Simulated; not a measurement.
Spin states of B2H2 (B=B). Each multiplicity (1, 3) was relaxed separately, from its own frozen-core CCSD(T)/6-31G geometry; that of the singlet:

```xyz
4

B     -0.7582     0.0104    -0.1903
B      0.7582    -0.0100     0.1902
H     -1.8216    -0.0103    -0.7223
H      1.8216     0.0098     0.7223
```

Charge 0. Energies are electronic, without zero-point terms. Only these multiplicities were tried. The multiplicity alone is fixed; the spatial state is the one that the search reached.

**Question.** Give the order of the spin states from frozen-core full CI/6-31G (restricted for the singlet, unrestricted otherwise).

**Answer.** Triplet < singlet. The triplet lies lowest; the singlet follows 17.6 kcal/mol above it.

```tsv
state	ΔE (kcal/mol)	<S²> of the reference	point group	bonding	Hessian
singlet	17.6	0.00	D∞h	same bonds	minimum
triplet	0.0	2.01	D∞h	same bonds	minimum
```

- singlet: Bonds (Å): B1–B2 1.555, B1–H3 1.189, B2–H4 1.189; angles (°): B2–B1–H3 179.8, B1–B2–H4 179.8.
- triplet: Bond lengths (Å): B1–B2 1.537, B1–H3 1.191, B2–H4 1.191; angles (°): B2–B1–H3 177.1, B1–B2–H4 177.1.

Full CI is exact only within this basis and frozen core, and gives the lowest state of the symmetry of its starting determinant.
